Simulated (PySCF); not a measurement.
PySCF input for F₅Si, SMILES F[Si-](F)(F)(F)F, charge -1, PBE/def2-SVPD. Coordinates come from a TPSSh-D3(BJ)/def2-SVPD optimisation.

```python
import numpy as np
from pyscf import gto, scf, dft, lo
from pyscf.data import radii
from pyscf.prop.polarizability import rks as pol

mol = gto.M(
    atom='''
    F    -0.00000001   -0.00000000   -1.69525992
    Si    0.00000000   -0.00000000    0.00000000
    F    -1.66183371   -0.00000000    0.00000002
    F     0.83091685   -1.43919022   -0.00000001
    F     0.83091686    1.43919022   -0.00000001
    F     0.00000001    0.00000000    1.69525992
    ''',
    basis='def2-SVPD',
    charge=-1,
    spin=0,
    symmetry=True,
    max_memory=1600,
    verbose=4,
)
mf = dft.RKS(mol, xc='pbe').density_fit(auxbasis='def2-universal-jkfit')
mf.grids.level = 3
mf.conv_tol = 1e-10
mf.max_cycle = 100
mf.kernel()
mf.analyze()

# [left out here: the lines that compute and print the populations, bond orders and multipoles]
```

Log of the run:

```
[...]
MO #33 (B1 #8), energy= 0.214164032993995 occ= 0
MO #34 (A1 #16), energy= 0.214166258056617 occ= 0
MO #35 (A1 #17), energy= 0.245490537629823 occ= 0
MO #36 (A1 #18), energy= 0.265808084768244 occ= 0
MO #37 (B1 #9), energy= 0.265811831420976 occ= 0
MO #38 (A1 #19), energy= 0.26600342693879 occ= 0
MO #39 (A2 #3), energy= 0.314487784719006 occ= 0
MO #40 (B2 #9), energy= 0.314497157481239 occ= 0
MO #41 (A1 #20), energy= 0.32062014174189 occ= 0
MO #42 (B1 #10), energy= 0.322678900320194 occ= 0
MO #43 (A1 #21), energy= 0.322684101697474 occ= 0
MO #44 (B2 #10), energy= 0.335352255815512 occ= 0
MO #45 (B2 #11), energy= 0.375440824332283 occ= 0
MO #46 (A2 #4), energy= 0.375443376244473 occ= 0
MO #47 (B1 #11), energy= 0.377633995819182 occ= 0
MO #48 (A1 #22), energy= 0.377634705955078 occ= 0
MO #49 (B1 #12), energy= 0.380543110241563 occ= 0
MO #50 (B2 #12), energy= 0.433977861208156 occ= 0
MO #51 (A1 #23), energy= 0.441894578684808 occ= 0
MO #52 (B2 #13), energy= 0.445059628782442 occ= 0
MO #53 (A2 #5), energy= 0.445060258150555 occ= 0
MO #54 (A1 #24), energy= 0.478707660198833 occ= 0
MO #55 (B1 #13), energy= 0.478713255897715 occ= 0
MO #56 (A1 #25), energy= 0.498063755547171 occ= 0
MO #57 (A1 #26), energy= 0.535851979944632 occ= 0
MO #58 (B1 #14), energy= 0.535855737424321 occ= 0
MO #59 (B2 #14), energy= 0.591802492296229 occ= 0
MO #60 (A1 #27), energy= 0.628917630275176 occ= 0
MO #61 (A2 #6), energy= 0.661373461507915 occ= 0
MO #62 (B2 #15), energy= 0.661379858688716 occ= 0
MO #63 (A1 #28), energy= 0.681200807718634 occ= 0
MO #64 (A1 #29), energy= 0.724975637030641 occ= 0
MO #65 (B1 #15), energy= 0.724979445604248 occ= 0
MO #66 (B2 #16), energy= 0.748081831497959 occ= 0
MO #67 (B2 #17), energy= 0.775086994525015 occ= 0
MO #68 (A2 #7), energy= 0.775089813661775 occ= 0
MO #69 (A2 #8), energy= 0.784507999873547 occ= 0
MO #70 (A1 #30), energy= 0.801951772445536 occ= 0
MO #71 (B1 #16), energy= 0.801956644664255 occ= 0
MO #72 (B1 #17), energy= 0.856185625223662 occ= 0
MO #73 (A1 #31), energy= 0.856187813050131 occ= 0
MO #74 (A1 #32), energy= 0.870971178544767 occ= 0
MO #75 (B2 #18), energy= 0.892355210940045 occ= 0
MO #76 (A1 #33), energy= 0.911026478952889 occ= 0
MO #77 (B1 #18), energy= 0.911039723723813 occ= 0
MO #78 (A1 #34), energy= 0.916226884268551 occ= 0
MO #79 (B1 #19), energy= 0.916229735829789 occ= 0
MO #80 (B2 #19), energy= 0.967933295752491 occ= 0
MO #81 (A2 #9), energy= 0.967946735176509 occ= 0
MO #82 (A1 #35), energy= 0.992844194663891 occ= 0
MO #83 (B1 #20), energy= 1.00330925818773 occ= 0
MO #84 (B2 #20), energy= 1.01293945603664 occ= 0
MO #85 (A2 #10), energy= 1.0129433483797 occ= 0
MO #86 (B2 #21), energy= 1.13757149297882 occ= 0
MO #87 (A1 #36), energy= 1.14515658606269 occ= 0
MO #88 (B1 #21), energy= 1.14515895718149 occ= 0
MO #89 (A1 #37), energy= 1.17978729498114 occ= 0
MO #90 (B1 #22), energy= 1.18408174795941 occ= 0
MO #91 (A1 #38), energy= 1.18408267383319 occ= 0
MO #92 (B2 #22), energy= 1.19631697186098 occ= 0
MO #93 (A2 #11), energy= 1.19633050686852 occ= 0
MO #94 (A1 #39), energy= 1.19671405172757 occ= 0
MO #95 (B1 #23), energy= 1.45839984606356 occ= 0
MO #96 (A2 #12), energy= 1.55962590318858 occ= 0
MO #97 (B2 #23), energy= 1.55963032731504 occ= 0
MO #98 (B1 #24), energy= 1.60516874669673 occ= 0
MO #99 (A1 #40), energy= 1.60516955414164 occ= 0
MO #100 (B2 #24), energy= 1.81418070425314 occ= 0
MO #101 (A2 #13), energy= 1.82944212500123 occ= 0
MO #102 (B2 #25), energy= 1.82944681863647 occ= 0
MO #103 (A1 #41), energy= 1.86269615259688 occ= 0
MO #104 (B1 #25), energy= 1.86269818210481 occ= 0
MO #105 (A1 #42), energy= 1.9139651634608 occ= 0
MO #106 (B2 #26), energy= 1.94098647126688 occ= 0
MO #107 (B1 #26), energy= 1.95339918888502 occ= 0
MO #108 (A1 #43), energy= 1.95340223920903 occ= 0
MO #109 (A1 #44), energy= 2.00032948693386 occ= 0
MO #110 (A1 #45), energy= 2.17242203265025 occ= 0
MO #111 (B1 #27), energy= 2.17242690182393 occ= 0
MO #112 (B2 #27), energy= 2.2175851311387 occ= 0
MO #113 (A1 #46), energy= 2.28506900887503 occ= 0
MO #114 (A1 #47), energy= 2.30941574948931 occ= 0
MO #115 (A2 #14), energy= 3.41463467388254 occ= 0
MO #116 (B2 #28), energy= 3.42273318749081 occ= 0
MO #117 (A1 #48), energy= 3.4327043235012 occ= 0
MO #118 (B1 #28), energy= 3.43270505935292 occ= 0
MO #119 (A1 #49), energy= 3.44909154665673 occ= 0
MO #120 (B1 #29), energy= 3.44909683434888 occ= 0
MO #121 (B2 #29), energy= 3.44915426768097 occ= 0
MO #122 (A2 #15), energy= 3.44916796947223 occ= 0
MO #123 (A1 #50), energy= 3.45159732036576 occ= 0
MO #124 (B2 #30), energy= 3.45970235445402 occ= 0
MO #125 (A2 #16), energy= 3.45970325499916 occ= 0
MO #126 (A1 #51), energy= 3.47309967109981 occ= 0
MO #127 (B1 #30), energy= 3.47310884979674 occ= 0
MO #128 (B2 #31), energy= 3.48249542591443 occ= 0
MO #129 (A2 #17), energy= 3.48251091826699 occ= 0
MO #130 (A1 #52), energy= 3.50475268153081 occ= 0
MO #131 (A1 #53), energy= 3.5078018084376 occ= 0
MO #132 (B1 #31), energy= 3.5078050924456 occ= 0
MO #133 (B1 #32), energy= 3.51158868831875 occ= 0
MO #134 (B2 #32), energy= 3.56309811486203 occ= 0
MO #135 (A2 #18), energy= 3.59693320007752 occ= 0
MO #136 (B2 #33), energy= 3.59693919305351 occ= 0
MO #137 (B1 #33), energy= 3.7739826763197 occ= 0
MO #138 (A1 #54), energy= 3.77398458244949 occ= 0
MO #139 (A1 #55), energy= 3.87971304168928 occ= 0
 ** Mulliken pop on meta-lowdin orthogonal AOs  **
 ** Mulliken pop  **
pop of  0 F 1s            1.99996
pop of  0 F 2s            1.85877
pop of  0 F 3s            0.00424
pop of  0 F 4s            0.00215
pop of  0 F 2px           1.94457
pop of  0 F 2py           1.94457
pop of  0 F 2pz           1.78821
pop of  0 F 3px           0.00475
pop of  0 F 3py           0.00475
pop of  0 F 3pz           0.00151
pop of  0 F 4px           0.00056
pop of  0 F 4py           0.00056
pop of  0 F 4pz           0.00115
pop of  0 F 3dxy          0.00015
pop of  0 F 3dyz          0.00125
pop of  0 F 3dz^2         0.00311
pop of  0 F 3dxz          0.00125
pop of  0 F 3dx2-y2       0.00015
pop of  0 F 4dxy          0.00047
pop of  0 F 4dyz          0.00081
pop of  0 F 4dz^2         0.00192
pop of  0 F 4dxz          0.00081
pop of  0 F 4dx2-y2       0.00047
pop of  1 Si 1s           1.99998
pop of  1 Si 2s           1.99974
pop of  1 Si 3s           0.65210
pop of  1 Si 4s           0.01413
pop of  1 Si 5s           0.00182
pop of  1 Si 2px          1.99983
pop of  1 Si 2py          1.99983
pop of  1 Si 2pz          1.99984
pop of  1 Si 3px          0.48152
pop of  1 Si 3py          0.48153
pop of  1 Si 3pz          0.49908
pop of  1 Si 4px          0.01411
pop of  1 Si 4py          0.01411
pop of  1 Si 4pz          0.01707
pop of  1 Si 3dxy         0.01512
pop of  1 Si 3dyz         0.01615
pop of  1 Si 3dz^2        0.01663
pop of  1 Si 3dxz         0.01615
pop of  1 Si 3dx2-y2      0.01512
pop of  1 Si 4dxy         0.00229
pop of  1 Si 4dyz         0.00165
pop of  1 Si 4dz^2        0.00579
pop of  1 Si 4dxz         0.00165
pop of  1 Si 4dx2-y2      0.00229
pop of  2 F 1s            1.99996
pop of  2 F 2s            1.85330
pop of  2 F 3s            0.00438
pop of  2 F 4s            0.00195
pop of  2 F 2px           1.78110
pop of  2 F 2py           1.91586
pop of  2 F 2pz           1.95410
pop of  2 F 3px           0.00107
pop of  2 F 3py           0.00379
pop of  2 F 3pz           0.00372
pop of  2 F 4px           0.00124
pop of  2 F 4py           0.00063
pop of  2 F 4pz           0.00076
pop of  2 F 3dxy          0.00148
pop of  2 F 3dyz          0.00014
pop of  2 F 3dz^2         0.00112
pop of  2 F 3dxz          0.00144
pop of  2 F 3dx2-y2       0.00261
pop of  2 F 4dxy          0.00062
pop of  2 F 4dyz          0.00056
pop of  2 F 4dz^2         0.00096
pop of  2 F 4dxz          0.00101
pop of  2 F 4dx2-y2       0.00160
pop of  3 F 1s            1.99996
pop of  3 F 2s            1.85330
pop of  3 F 3s            0.00438
pop of  3 F 4s            0.00195
pop of  3 F 2px           1.88217
pop of  3 F 2py           1.81479
pop of  3 F 2pz           1.95411
pop of  3 F 3px           0.00311
pop of  3 F 3py           0.00175
pop of  3 F 3pz           0.00372
pop of  3 F 4px           0.00078
pop of  3 F 4py           0.00109
pop of  3 F 4pz           0.00076
pop of  3 F 3dxy          0.00233
pop of  3 F 3dyz          0.00112
pop of  3 F 3dz^2         0.00112
pop of  3 F 3dxz          0.00046
pop of  3 F 3dx2-y2       0.00177
pop of  3 F 4dxy          0.00135
pop of  3 F 4dyz          0.00090
pop of  3 F 4dz^2         0.00096
pop of  3 F 4dxz          0.00067
pop of  3 F 4dx2-y2       0.00086
pop of  4 F 1s            1.99996
pop of  4 F 2s            1.85330
pop of  4 F 3s            0.00438
pop of  4 F 4s            0.00195
pop of  4 F 2px           1.88217
pop of  4 F 2py           1.81479
pop of  4 F 2pz           1.95411
pop of  4 F 3px           0.00311
pop of  4 F 3py           0.00175
pop of  4 F 3pz           0.00372
pop of  4 F 4px           0.00078
pop of  4 F 4py           0.00109
pop of  4 F 4pz           0.00076
pop of  4 F 3dxy          0.00233
pop of  4 F 3dyz          0.00112
pop of  4 F 3dz^2         0.00112
pop of  4 F 3dxz          0.00046
pop of  4 F 3dx2-y2       0.00177
pop of  4 F 4dxy          0.00135
pop of  4 F 4dyz          0.00090
pop of  4 F 4dz^2         0.00096
pop of  4 F 4dxz          0.00067
pop of  4 F 4dx2-y2       0.00086
pop of  5 F 1s            1.99996
pop of  5 F 2s            1.85877
pop of  5 F 3s            0.00424
pop of  5 F 4s            0.00215
pop of  5 F 2px           1.94457
pop of  5 F 2py           1.94457
pop of  5 F 2pz           1.78821
pop of  5 F 3px           0.00475
pop of  5 F 3py           0.00475
pop of  5 F 3pz           0.00151
pop of  5 F 4px           0.00056
pop of  5 F 4py           0.00056
pop of  5 F 4pz           0.00115
pop of  5 F 3dxy          0.00015
pop of  5 F 3dyz          0.00125
pop of  5 F 3dz^2         0.00311
pop of  5 F 3dxz          0.00125
pop of  5 F 3dx2-y2       0.00015
pop of  5 F 4dxy          0.00047
pop of  5 F 4dyz          0.00081
pop of  5 F 4dz^2         0.00192
pop of  5 F 4dxz          0.00081
pop of  5 F 4dx2-y2       0.00047
 [note: PySCF takes these on meta-Lowdin orbitals]
 ** Mulliken atomic charges  **
charge of    0F =     -0.56614
charge of    1Si =      1.73248
charge of    2F =     -0.53340
charge of    3F =     -0.53340
charge of    4F =     -0.53340
charge of    5F =     -0.56614

WARN: System has nonzero charge -1; the dipole moment is origin-dependent.
Location of origin: [0. 0. 0.]

Dipole moment(X, Y, Z, Debye):  0.00006,  0.00000, -0.00000
Mulliken charges [-0.66    2.2741 -0.6514 -0.6514 -0.6514 -0.66  ] spin [0. 0. 0. 0. 0. 0.]
lowdin charges [-0.4147  0.9464 -0.3723 -0.3723 -0.3723 -0.4147] spin [0. 0. 0. 0. 0. 0.]
meta_lowdin charges [-0.5661  1.7325 -0.5334 -0.5334 -0.5334 -0.5661] spin [0. 0. 0. 0. 0. 0.]
IAO charges [-0.5808  1.801  -0.5464 -0.5464 -0.5464 -0.5808] spin [0. 0. 0. 0. 0. 0.]
bond order F1-Si2: Mayer 0.605, Wiberg (Lowdin) 1.088
bond order F1-F3: Mayer 0.027, Wiberg (Lowdin) 0.281
bond order Si2-F3: Mayer 0.491, Wiberg (Lowdin) 1.186
bond order F1-F4: Mayer 0.027, Wiberg (Lowdin) 0.281
bond order Si2-F4: Mayer 0.491, Wiberg (Lowdin) 1.186
bond order F3-F4: Mayer 0.129, Wiberg (Lowdin) 0.092
bond order F1-F5: Mayer 0.027, Wiberg (Lowdin) 0.281
bond order Si2-F5: Mayer 0.491, Wiberg (Lowdin) 1.186
bond order F3-F5: Mayer 0.129, Wiberg (Lowdin) 0.092
bond order F4-F5: Mayer 0.129, Wiberg (Lowdin) 0.092
bond order Si2-F6: Mayer 0.605, Wiberg (Lowdin) 1.088
bond order F3-F6: Mayer 0.027, Wiberg (Lowdin) 0.281
bond order F4-F6: Mayer 0.027, Wiberg (Lowdin) 0.281
bond order F5-F6: Mayer 0.027, Wiberg (Lowdin) 0.281
dipole / D [ 0.0001  0.     -0.    ] traceless quadrupole (Buckingham) / D A [[ 2.6088 -0.      0.    ]
 [-0.      2.6091  0.    ]
 [ 0.      0.     -5.2179]]
ESP charges [-0.4858  1.2222 -0.4167 -0.4169 -0.4169 -0.4858]
Isotropic polarizability 34.5630186089
Polarizability anisotropy 1.30011295072
```

The calculation finished and met its thresholds.
